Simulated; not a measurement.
Results of a calculation; reference values are marked as such.
Species: the dubnium ion Db+. Configuration: [Rn] 5f14 6d2 7s2. Code: a radial shooting solver on a logarithmic mesh with Libxc functionals. Model: scalar-relativistic Kohn-Sham, PBEsol, spin-unpolarised, spherical densities, finite nucleus; Fermi nuclear charge, rms radius 5.96 fm (estimated from 0.836 A^(1/3) + 0.57 fm).

Radial electron density D(r) = 4 pi r^2 rho(r):

| r (bohr) | D(r) (e/bohr) |
|---|---|
| 0.0007768 | 34.63 |
| 0.0009116 | 41.49 |
| 0.001078 | 49.83 |
| 0.001266 | 58.93 |
| 0.001485 | 69.17 |
| 0.001743 | 80.48 |
| 0.002062 | 93.34 |
| 0.002419 | 106.2 |
| 0.002839 | 119.2 |
| 0.003358 | 132.3 |
| 0.003941 | 143.4 |
| 0.004625 | 152.3 |
| 0.005471 | 158.2 |
| 0.00642 | 159.9 |
| 0.007534 | 157.6 |
| 0.008842 | 152.0 |
| 0.01046 | 144.4 |
| 0.01227 | 138.4 |
| 0.0144 | 136.9 |
| 0.01704 | 143.5 |
| 0.01999 | 158.5 |
| 0.02346 | 179.7 |
| 0.02776 | 201.7 |
| 0.03257 | 214.2 |
| 0.03822 | 212.3 |
| 0.04486 | 197.1 |
| 0.05306 | 177.6 |
| 0.06227 | 170.4 |
| 0.07307 | 181.7 |
| 0.08644 | 203.5 |
| 0.1014 | 212.2 |
| 0.119 | 194.8 |
| 0.1408 | 160.3 |
| 0.1653 | 140.7 |
| 0.1939 | 147.3 |
| 0.2276 | 161.1 |
| 0.2692 | 151.1 |
| 0.3159 | 114.8 |
| 0.3707 | 77.98 |
| 0.4386 | 61.40 |
| 0.5146 | 61.41 |
| 0.6039 | 59.96 |
| 0.7144 | 50.12 |
| 0.8384 | 37.85 |
| 0.9839 | 27.63 |
| 1.155 | 19.91 |
| 1.366 | 13.41 |
| 1.603 | 8.540 |
| 1.881 | 5.188 |
| 2.225 | 3.147 |
| 2.611 | 2.065 |
| 3.064 | 1.339 |
| 3.625 | 0.7485 |
| 4.253 | 0.3519 |
| 4.991 | 0.1306 |
| 5.858 | 0.03713 |
| 6.929 | 0.007058 |
| 8.131 | 0.0009979 |

D(r) has 5 maxima, at r = 0.00632, 0.0347, 0.0990, 0.237, 0.544 bohr, and minima at 0.0138, 0.0613, 0.171, 0.468 bohr, inside which lie 1.80, 10.63, 30.26, 63.19 electrons.

Time and hardware: the calculation behind this needed 0.2 s of wall time on one thread (processor not recorded).
